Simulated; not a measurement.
Compare A (`S/C=[CH]\[GeH3]`) with its isomer B (`C[CH2][Ge][SH]`).

Computed with an electronic-structure code on PBE0-D4/def2-TZVP structures; ΔE is electronic, products minus reactants. CCSD(T)/CBS is the MP2 limit (def2-TZVPP, def2-QZVPP) plus CCSD(T) − MP2 in def2-TZVPP, frozen cores. Functionals use def2-TZVPP. B3LYP here is the variant with VWN-RPA as its local correlation; programs differ in this. For Ge outer-core shells are correlated without core-valence functions, which leaves a few kJ/mol of doubt a bond. Scalar relativity is left out up to krypton. Each species was taken in one conformer, which may not be the lowest.

A:

Z-matrix (Å, degrees):
```
Ge
C 1 1.939
H 1 1.536 2 108.6
H 1 1.539 2 110.4 3 -120.1
H 1 1.539 2 110.7 3 119.9
C 2 1.332 1 125.5 3 171.9
H 2 1.086 1 117.7 3 -8.0
S 6 1.750 2 123.9 1 0.1
H 6 1.086 2 121.3 1 -179.9
H 8 1.340 6 96.7 2 179.4
```

B:

```xyz
10

C     0.9375   -0.2641    0.2192
C    -0.3135   -0.8240   -0.4248
Ge   -2.0130    0.2272   -0.6137
S    -1.4736    2.1718    0.3293
H     1.7509   -0.9959    0.2214
H     1.3043    0.6192   -0.3111
H     0.7631    0.0221    1.2600
H    -0.1121   -1.1530   -1.4539
H    -0.6457   -1.7363    0.0906
H    -0.1978    1.9330    0.6830
```

(1) Which is lower in electronic energy at CCSD(T)/CBS, and by how much? (Best estimate.)

(2) Give E(B) − E(A) in kJ/mol with CCSD(T)/def2-SVP, BLYP-D4, CCSD/def2-TZVPP, r2SCAN-D4, PBE0-D4, MP2/def2-TZVPP, B3LYP. (Estimate.)

Largest T1 diagnostic: 0.013.

Results:

(1) Computed: B, by 133.1 kJ/mol.

(2) The program gave: CCSD(T)/def2-SVP -121.7, BLYP-D4 -144.0, CCSD/def2-TZVPP -122.8, r2SCAN-D4 -129.3, PBE0-D4 -139.4, MP2/def2-TZVPP -121.6, B3LYP -140.0. None reverses the order clearly.

Leaving LDA and LC-ωPBE aside and taking each functional with its dispersion term where it has one, the values, not all of them listed here, spread over 25.0 kJ/mol, from BLYP-D4 to B97M-V. LDA lies +6.5 kJ/mol from PBE without D4. From r2SCAN to r2SCAN0 (25 % exact exchange), in def2-TZVPP and without D4, E(B) − E(A) moves by −3.3 kJ/mol.

Wall times of runs on species here (10 atoms): BLYP-D4/def2-TZVPP single point (2 runs), 1.1 to 1.7 s each; PBE0-D4/def2-TZVPP single point (2 runs), 1.6 to 2.5 s each; CCSD(T)/def2-SVP single point (2 runs), 2.9 to 4.7 s each; B97M-V/def2-TZVPP single point (2 runs), 3.7 to 6 s each; PBE0-D4/def2-TZVP relaxation (2 runs), 10 to 29 s each; PBE0-D4/def2-TZVP vibrational analysis (2 runs), 73 s to 1.8 min each. They ran on 4 threads of Intel Xeon 6975P-C or Intel Xeon at 2.8 GHz. The hosts were shared, and the program was a development build.
